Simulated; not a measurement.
**Which is lower?**

The two ends of one reaction step of C2H7GaO, closed shell (PBE0-D4/def2-TZVP).

A:

```xyz
11
angstrom
Ga -1.4164 0.5459 -0.0166
O -0.0619 -0.8522 -1.0834
C 0.9061 -0.6445 0.0041
C 0.4024 0.5053 0.8469
H 0.2805 -0.4740 -1.8979
H -2.5766 -0.3516 0.5479
H -1.7175 1.6509 -1.1013
H 0.9163 -1.5874 0.5515
H 1.8934 -0.4980 -0.4412
H 0.4129 0.2791 1.9127
H 0.9609 1.4269 0.6771
```

B:

```xyz
11
angstrom
Ga -2.1139 -0.2901 -0.6922
O -0.3717 -0.0249 -0.9572
C 0.6275 -0.4637 -0.0695
C 1.3179 0.7096 0.5901
H 1.7252 1.3840 -0.1661
H -2.4934 -1.0905 0.5978
H -3.0219 0.3147 -1.8003
H 0.2177 -1.1336 0.7019
H 1.3595 -1.0487 -0.6410
H 0.6159 1.2757 1.2081
H 2.1372 0.3677 1.2283
```

Program: an electronic-structure code. Basis: def2-TZVPP. Cores are frozen in the correlated methods. Filled d shells of the heavier atoms are correlated. The def2 sets are not built for correlating such inner shells, so the correlated values are less sure here. B3LYP uses VWN-RPA correlation.

Task: Which structure is lower at CCSD(T), and by how much? (Judge from chemistry; the value comes from the calculation.)

Result: The calculation gives: B, by 0.611 eV (electronic energy, against the other). By their contacts, A is C₂H₇GaO ([CH2]1[CH2][GaH2][OH]1) and B is C₂H₇GaO ([CH3][CH2][O][GaH2]).

All methods give the same order:

```csv
method,E(B) − E(A) (eV)
SPW92,-0.534
PBE-D4,-0.630
BLYP-D4,-0.759
r2SCAN-D4,-0.650
B97M-V,-0.703
PBE0-D4,-0.596
B3LYP-D4,-0.721
r2SCAN0-D4,-0.618
BHLYP-D4,-0.708
CAM-B3LYP-D4,-0.710
wB97X-V,-0.640
wB97M-V,-0.593
B2PLYP,-0.721
PBE-QIDH,-0.600
RPA on PBE,-0.608
HF,-0.817
MP2,-0.614
CCSD,-0.628
CCSD(T),-0.611
```

T1 diagnostic: at most 0.015.

Labels in which every atom is bracketed show which atoms are joined, not bond orders.

For scale, one of the runs: CCSD(T)/def2-TZVPP, 239 basis functions, launched by `dft run in.yaml --threads 4 --pin off --events-out ev --progress --plain --max-ram 9574MiB`. Hardware: 4 CPU threads of an Arm Neoverse V1, shared host. Wall time 3.2 min; peak host memory 4.7 GiB.
